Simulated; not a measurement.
Values are calculated unless marked as measured or tabulated.
All-electron atom: Mc in [Rn] 5f14 6d10 7s1.5 7p3 7d0.5 (fractional occupations, a model configuration).

Level of theory: scalar-relativistic Kohn-Sham, PBE, spin-polarised, spherical densities, finite nucleus; open shells are filled with parallel spins first (spin-orbit coupling, left out, can overturn this in heavy ions); Fermi nuclear charge, rms radius 6.1 fm (estimated from 0.836 A^(1/3) + 0.57 fm) (a radial shooting solver on a logarithmic mesh with Libxc functionals).

Energy parts (hartree):
total: -50426.2349
kinetic: 68430.2020
electron-nucleus: -135878.5516
Hartree: 17740.6360
exchange-correlation: -718.5213

Orbitals (lengths in bohr, moments of r in powers of bohr):
| orbital | occ. | eigenvalue (hartree) | <r^2> |
|---|---|---|---|
| 1s up | 1 | -7601.839 | 0.0001275 |
| 1s down | 1 | -7601.837 | 0.0001275 |
| 2s up | 1 | -1569.106 | 0.001846 |
| 2s down | 1 | -1569.105 | 0.001846 |
| 2p up | 3 | -1154.749 | 0.001988 |
| 2p down | 3 | -1154.748 | 0.001988 |
| 3s up | 1 | -423.6041 | 0.01210 |
| 3s down | 1 | -423.6033 | 0.01210 |
| 3p up | 3 | -313.5095 | 0.01490 |
| 3p down | 3 | -313.5087 | 0.01490 |
| 3d up | 5 | -250.4417 | 0.01282 |
| 3d down | 5 | -250.4410 | 0.01282 |
| 4s up | 1 | -122.9114 | 0.05397 |
| 4s down | 1 | -122.9103 | 0.05397 |
| 4p up | 3 | -87.33962 | 0.06975 |
| 4p down | 3 | -87.33848 | 0.06975 |
| 4d up | 5 | -63.37750 | 0.07538 |
| 4d down | 5 | -63.37631 | 0.07538 |
| 4f up | 7 | -41.64560 | 0.06765 |
| 4f down | 7 | -41.64447 | 0.06765 |
| 5s up | 1 | -32.97408 | 0.2061 |
| 5s down | 1 | -32.97219 | 0.2061 |
| 5p up | 3 | -21.05586 | 0.2809 |
| 5p down | 3 | -21.05402 | 0.2808 |
| 5d up | 5 | -12.23524 | 0.3576 |
| 5d down | 5 | -12.23283 | 0.3576 |
| 5f up | 7 | -4.22956 | 0.4972 |
| 5f down | 7 | -4.22636 | 0.4971 |
| 6s up | 1 | -6.59966 | 0.8260 |
| 6s down | 1 | -6.59488 | 0.8259 |
| 6p up | 3 | -3.27170 | 1.297 |
| 6p down | 3 | -3.26603 | 1.292 |
| 6d up | 5 | -0.91700 | 2.473 |
| 6d down | 5 | -0.89463 | 2.397 |
| 7s up | 1 | -0.80032 | 4.681 |
| 7s down | 0.5 | -0.74277 | 4.553 |
| 7p up | 3 | -0.25772 | 10.55 |
| 7p down | 0 | -0.18109 | 10.62 |
| 7d up | 0.5 | -0.01640 | 144.1 |

The highest occupied level is 7d up at -0.446 eV. The configuration is held as typed, so some empty levels lie below it. Summed over all electrons, <r^2> = 159.6 bohr^2, which gives a Langevin (diamagnetic) susceptibility term of -126 x 10^-6 cm^3/mol. The density falls to 0.001 e/bohr^3 at r = 4.79 bohr. The electron density at the nucleus is 5.385e+07 e/bohr^3 (large components only). Spin moment in Bohr magnetons: 4.

The run behind this took 0.45 s of wall time on one thread (processor not recorded).
